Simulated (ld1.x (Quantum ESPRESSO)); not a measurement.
**PBEsol TM dataset for aluminium (Al), scalar-relativistic all-electron reference.**

- Element: aluminium
- Generator: ld1.x (Quantum ESPRESSO) 7.5
- Type: norm-conserving Troullier–Martins (Kleinman–Bylander form)
- Functional: PBEsol
- Relativity: scalar-relativistic
- Frozen core: [Ne]
- Valence charge: 3
- Reference configuration: 3s1.5 3p1.5
- Partial waves: 3s (bound): rc 1.45 bohr; 3p (bound): rc 2.20 bohr
- Local potential: the p channel
- Core correction: none

Task: Estimate the cutoffs (Ry, on a coarse ladder) from which the occupation-weighted sum of valence levels, in a spherical-Bessel basis at the reference potential, stays within 10 and 1 mRy of its value at 400 Ry.

Result: 30 Ry and 70 Ry.

Task: Does the potential have ghost states?

Result: No extra level below or beside the all-electron valence levels (s, p, d, f tested).

Task: Which valence shell sets the plane-wave cutoff?

Result: 3s: its level needs 60 Ry to come within 1 mRy, against 6 Ry for 3p.

Task: Tests: 3s2 3p1; 3s2 3p0; 3s1 3p0; 3s2 3p1.3; 3s1 3p1; 3s0 3p3; 3s1 3p2. Which has the largest error in its energy relative to the reference configuration, and how large is it?

Result: 3s0 3p3, with +23 meV (all-electron minus pseudo) on +7.87 eV.

Timing: the run behind this needed 2.6 s (wall time) on one thread (processor not recorded).
